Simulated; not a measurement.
Saddle point of CH$_{4}$F$_{4}$Si, closed shell (SiF₄ ([F][Si]([F])([F])[F]) + CH₄ → CH₃F₃Si ([CH3][Si]([F])([F])[F]) + HF; bonds formed: Si1–C7, F2–H6; bonds broken: Si1–F2, H6–C7), PBE0-D4/def2-TZVP structure:

```xyz
10
angstrom
Si -0.4940 0.3700 -0.7425
F 1.2775 0.8677 -0.8662
F -0.3597 -0.3318 -2.1499
F -1.9077 -0.2498 -0.3037
F -0.8842 1.8984 -0.6893
H 1.0729 0.1847 0.1041
C 0.3023 -0.5274 0.9140
H -0.3341 -0.0790 1.6749
H 1.3134 -0.5765 1.3516
H 0.0134 -1.5563 0.7069
```

Energies are electronic, without zero-point energy. Barriers and step energies count from the start structure reached by relaxing down the imaginary mode; all methods use the PBE0-D4 structures, on which another method's saddle can fall below an end. Basis: def2-TZVPP, with def2-QZVPP for the basis limit; cores frozen in the correlated methods. B3LYP uses VWN-RPA correlation. Extrapolation: Hartree–Fock as exp(−7.88 √X), correlation as X^−2.97.

| method | barrier (kcal/mol) | step energy (kcal/mol) |
| --- | --- | --- |
| SPW92 | 47.71 | 22.23 |
| PBE-D4 | 59.85 | 24.40 |
| BLYP-D4 | 67.71 | 26.83 |
| r2SCAN-D4 | 64.28 | 28.49 |
| B97M-V | 70.39 | 29.95 |
| PBE0-D4 | 64.62 | 25.65 |
| B3LYP-D4 | 70.59 | 27.76 |
| r2SCAN0-D4 | 67.38 | 28.56 |
| BHLYP-D4 | 76.10 | 29.47 |
| CAM-B3LYP-D4 | 69.85 | 28.16 |
| wB97X-V | 68.17 | 27.40 |
| wB97M-V | ? | 27.27 |
| B2PLYP | 72.28 | 29.26 |
| PBE-QIDH | ? | 27.73 |
| RPA on PBE | ? | 29.11 |
| HF | 93.12 | 34.73 |
| MP2 | 70.49 | 28.69 |
| CCSD | 75.33 | 29.52 |
| CCSD(T) | 71.94 | 28.70 |

(1) Fill in the withheld barriers. (To be estimated.)

No T1 diagnostic of these runs exceeds 0.012.

## Answers

(1) Computed: wB97M-V 67.15; PBE-QIDH 68.75; RPA on PBE 72.01 kcal/mol. Each is the energy of the saddle less that of the start structure, by the same method.

For comparison, the barrier by CCSD(T) at an estimated basis limit (MP2 extrapolated from triple and quadruple zeta, plus CCSD(T) − MP2 in triple zeta) is 71.20 kcal/mol.

Labels in which every atom is bracketed show which atoms are joined, not bond orders.

For scale, one of the runs: CCSD(T)/def2-TZVPP, 253 basis functions, launched by `dft run in.yaml --threads 8 --pin off --events-out ev --progress --plain --max-ram 19148MiB`. The run took 3.4 min on 8 CPU threads of an Intel Xeon (shared host), with 6.2 GiB of host memory at its peak.
